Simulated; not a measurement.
Mo I, 42 electrons, occupied as [Ar] 3d10 4s2 4p5.75 4d5 5s1 6s0.25 (fractional occupations, a model configuration).

Method: Dirac Kohn-Sham, exchange-only PBE, spin-unpolarised, spherical densities, point nucleus; open shells are shared between the two j in proportion to 2j + 1; computed with a radial shooting solver on a logarithmic mesh with Libxc functionals.

Energy parts (hartree):
| part | energy |
|---|---|
| total | -4046.74801 |
| kinetic | 4198.18249 |
| electron-nucleus | -9777.79929 |
| Hartree | 1654.31847 |
| exchange | -121.44968 |

Orbitals (lengths in bohr, moments of r in powers of bohr; r(max) is where P^2 peaks; r(90%) holds 90 % of the orbital's charge):
1s1/2: occ. 2; eigenvalue (hartree) -728.2291; <1/r> 43.55; r(max) 0.02287; <r^2> 0.001669; r(90%) 0.0630; small-component weight 2.35e-02
2s1/2: occ. 2; eigenvalue (hartree) -102.8755; <1/r> 9.913; r(max) 0.1297; <r^2> 0.02779; r(90%) 0.237; small-component weight 4.81e-03
2p1/2: occ. 2; eigenvalue (hartree) -94.64788; <1/r> 9.889; r(max) 0.1009; <r^2> 0.02098; r(90%) 0.214; small-component weight 4.82e-03
2p3/2: occ. 4; eigenvalue (hartree) -90.73079; <1/r> 9.416; r(max) 0.1047; <r^2> 0.02235; r(90%) 0.220; small-component weight 4.66e-03
3s1/2: occ. 2; eigenvalue (hartree) -17.54694; <1/r> 3.390; r(max) 0.3838; <r^2> 0.2108; r(90%) 0.634; small-component weight 1.28e-03
3p1/2: occ. 2; eigenvalue (hartree) -14.41701; <1/r> 3.289; r(max) 0.3710; <r^2> 0.2089; r(90%) 0.641; small-component weight 1.23e-03
3p3/2: occ. 4; eigenvalue (hartree) -13.77216; <1/r> 3.175; r(max) 0.3803; <r^2> 0.2192; r(90%) 0.656; small-component weight 1.19e-03
3d3/2: occ. 4; eigenvalue (hartree) -8.23874; <1/r> 2.986; r(max) 0.3209; <r^2> 0.2056; r(90%) 0.661; small-component weight 1.07e-03
3d5/2: occ. 6; eigenvalue (hartree) -8.11664; <1/r> 2.957; r(max) 0.3236; <r^2> 0.2089; r(90%) 0.666; small-component weight 1.06e-03
4s1/2: occ. 2; eigenvalue (hartree) -2.40644; <1/r> 1.238; r(max) 0.9882; <r^2> 1.385; r(90%) 1.61; small-component weight 2.90e-04
4p1/2: occ. 1.91667; eigenvalue (hartree) -1.51648; <1/r> 1.115; r(max) 1.053; <r^2> 1.689; r(90%) 1.80; small-component weight 2.43e-04
4p3/2: occ. 3.83333; eigenvalue (hartree) -1.42420; <1/r> 1.082; r(max) 1.078; <r^2> 1.777; r(90%) 1.85; small-component weight 2.33e-04
4d3/2: occ. 2; eigenvalue (hartree) -0.17162; <1/r> 0.7132; r(max) 1.365; <r^2> 4.690; r(90%) 3.19; small-component weight 1.10e-04
5s1/2: occ. 1; eigenvalue (hartree) -0.16604; <1/r> 0.3611; r(max) 2.902; <r^2> 14.70; r(90%) 5.41; small-component weight 3.01e-05
4d5/2: occ. 3; eigenvalue (hartree) -0.16377; <1/r> 0.7032; r(max) 1.378; <r^2> 4.846; r(90%) 3.25; small-component weight 1.08e-04
5p1/2: occ. 0; eigenvalue (hartree) -0.05526; <1/r> 0.2403; r(max) 4.023; <r^2> 34.23; r(90%) 8.47; small-component weight 1.25e-05
5p3/2: occ. 0; eigenvalue (hartree) -0.05190; <1/r> 0.2313; r(max) 4.184; <r^2> 36.76; r(90%) 8.76; small-component weight 1.16e-05
6s1/2: occ. 0.25; eigenvalue (hartree) -0.01823; <1/r> 0.1019; r(max) 10.17; <r^2> 182.2; r(90%) 19.1; small-component weight 2.81e-06

The highest occupied level is 6s1/2 at -0.496 eV. The configuration is held as typed, so some empty levels lie below it. The density falls to 0.001 e/bohr^3 at r = 4.64 bohr. Summed over all electrons, <r^2> = 101.0 bohr^2, which gives a Langevin (diamagnetic) susceptibility term of -80 x 10^-6 cm^3/mol.

Time and hardware: the calculation behind this took 0.17 s (wall time) on one thread (processor not recorded).
